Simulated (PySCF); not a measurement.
Gas-phase equilibrium of 1 mol NF₃, 9.7 mol H₂O at 2500 K and 1.00 bar, among 26 species (NH, O₂, F₂, N₂, O, NO, F, HO₂, HOF, H₂O, H, FO, H₂O₂, O₃, HF, H₂, N₂H₂, NH₂OH, N, N₂O, NH₃, F₂O, NO₂, NF₃, NH₂, OH). Only gases are allowed; each row takes one source of thermochemistry for all species, and Cantera finds the minimum.

Energies from PySCF, thermal terms from the rigid-rotor harmonic-oscillator model, ideal gas at 1 bar. 'Table' is the NASA 1993 thermochemical table (part measured, part estimated). † marks an energy on the PBE0/def2-TZVP geometry and frequencies; other levels use their own. CCSD(T) freezes the core. Open shells (unrestricted) among the columns below: O₂ (multiplicity 3), O (multiplicity 3, electronic degeneracy 9), H (multiplicity 2), OH (multiplicity 2, electronic degeneracy 4); the rest are closed-shell singlets. Spin-orbit splitting is ignored; it lowers the true energy and changes the entropy of O, OH. B3LYP is the form with VWN-RPA correlation. CCSD(T) isn't extrapolated to the basis-set limit. The harmonic model lacks anharmonicity and excited electronic states, which grow with temperature; levels with a mode under 35 cm⁻¹ are left out. The table's entry may be an old estimate for OH (not checked at source).

Molecules larger than those listed are left out. Also missing: (HF)n, which can matter at low temperature or high pressure. Table species left out: FO2, HNO, HNO2, HNO3, H2F2, H3F3, H4F4, NF, NF2, NO3, N2H4.

With table thermochemistry: H₂O 0.62, HF 0.24, H₂ 0.015, O₂ 0.058, OH 0.026, N₂ 0.038, H 0.0031, O 0.0035.

### Question
How far does the composition move with the other sources (B3LYP/def2-TZVP†, CCSD(T)/def2-SVP†, CCSD(T)/def2-TZVPP†, PBE/def2-SVP, PBE0/def2-SVP†, LDA/def2-TZVP†)?

### Answer
```csv
thermochemistry,x H₂O,x HF,x H₂,x O₂,x OH,x N₂,x H,x O
table,0.62,0.24,0.015,0.058,0.026,0.038,0.0031,0.0035
B3LYP/def2-TZVP†,0.56,0.23,0.053,0.073,0.039,0.037,0.0058,0.0031
CCSD(T)/def2-SVP†,0.53,0.23,0.060,0.069,0.047,0.036,0.012,0.014
CCSD(T)/def2-TZVPP†,0.60,0.23,0.021,0.055,0.039,0.038,0.0043,0.0076
PBE/def2-SVP,0.48,0.22,0.12,0.11,0.011,0.035,0.017,0.00031
PBE0/def2-SVP†,0.54,0.23,0.063,0.082,0.028,0.036,0.014,0.0024
LDA/def2-TZVP†,0.63,0.24,0.016,0.066,0.0021,0.038,0.0024,1.7e-5
```
The most sensitive of these is O: it spans a factor of 10^2.9 over these rows; at this temperature one factor of ten is RT ln 10 = 48 kJ/mol.
